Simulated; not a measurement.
Values are calculated unless marked as measured or tabulated.
Kr2+, 34 electrons, occupied as [Ar] 3d10 4s2 4p4. Level of theory: Dirac Kohn-Sham, LDA (Slater exchange, Perdew-Wang correlation), spin-unpolarised, spherical densities, finite nucleus; open shells fill j = l - 1/2 first; Fermi nuclear charge, rms radius 4.1884 fm (a radial shooting solver on a logarithmic mesh with Libxc functionals).

Radial electron density D(r) = 4 pi r^2 rho(r):

r (bohr)  D(r) (e/bohr)
0.003823          5.267
0.005099          8.377
0.006747          12.77
0.008998          18.95
0.012             26.65
0.01601           34.95
0.02135           41.90
0.02848           44.96
0.03798           42.91
0.05065           38.36
0.06756           37.74
0.09011           44.88
0.1202            52.93
0.159             49.67
0.2121            36.11
0.2829            29.96
0.3773            35.64
0.5032            34.65
0.6712            21.10
0.8952            9.354
1.194             5.756
1.592             4.475
2.124             2.286
2.81             0.6428
3.748           0.08037
4.999          0.003745

D(r) has 3 maxima, at r = 0.0292, 0.130, 0.429 bohr, and minima at 0.0604, 0.274 bohr, inside which lie 2.08, 11.04 electrons.

Timing: the calculation behind this took 0.16 s (wall time) on one thread (processor not recorded).
